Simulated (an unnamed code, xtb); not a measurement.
One start relaxed at several levels (xtb for GFN2-xTB, else the unnamed code in def2-TZVP; the unnamed code runs restricted): GeF3Cl, start shape: trigonal monopyramidal, Cl at the apex.

```xyz
5

Ge    -0.1409    -0.2987    -0.3144
Cl     0.5637     1.1949     1.2577
F     -0.2369     1.0387    -1.5420
F     -1.5879    -0.6961     0.7117
F      1.4020    -1.2386    -0.1130
```
Charge 0, spin multiplicity 1.

Bonds are judged by distance (1.2 times the sum of covalent radii, 1.32 for bridging hydrogen, 1.5 where pieces are held stiffly; atoms across a flat four-ring of two O, N, S or halogen bridges, and doubly bridged s-block atoms, are not joined).

```tsv
level	first stationary point	lowering from it (kcal/mol)	final structure	point group	Cl–Ge bonds (Å)	F–Ge bonds (Å)	lowest mode (cm⁻¹)	rough cost (core-s, shared machine)
GFN2-xTB	minimum	0.0	same bonds, four-coordinate with largest angles of 116° and 116°	C3v	2.046	1.708	118	-
PBE0-D3(BJ)	minimum	0.0	same bonds, tetrahedral	C3v	2.086	1.698	170	200
```
